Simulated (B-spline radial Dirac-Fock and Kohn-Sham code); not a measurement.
**Pa⁵⁺: non-radiative channels of the M2 vacancy**

System: Pa⁵⁺, [Xe] 4f14 5d10 6s2 6p6, inside a Watson sphere of charge -5 and radius 1.8 Å (a model of the Madelung potential; inside it an electron's potential energy is raised by 40.0 eV).

Model: independent-particle rates on relativistic LDA orbitals of the hole state (multipoles up to L = 3, Coulomb Auger matrix elements, transition energies from Dirac-Fock). Program: a radial B-spline solver. Kinetic energies are configuration averages from the vacuum level; the two-hole energies are estimated from single-hole states.

```
transition  kinetic energy (eV)  width (meV)  share (%)
   M2-M4N2                92.01          826        5.7
   M2-M5N2                258.5          928        6.4
   M2-M4N3                313.0          599        4.1
   M2-M3N6                387.3          486        3.4
   M2-M3N7                398.6          403        2.8
   M2-M4N4                574.1          280        1.9
   M2-M4N5                613.5          426        2.9
   M2-M4N6                959.5         2640       18.2
   M2-M4N7                968.0         4160       28.7
   M2-N2N5               3002.3          239        1.6
```

Coster-Kronig rates are the weakest part of this model and often come out 1.5 to 2.5 times too large. The listed channels hold 76 % of the non-radiative rate. Summed by principal shells, of 14.5 eV in all: MMN 79.6 %, MNN 9.1 %, MMO 7.4 %, MNO 2.2 %, MMP 1.2 %, MNP 0.3 %.

Values without a named source are computed, but for edge energies of neutral atoms, which are taken from tables.
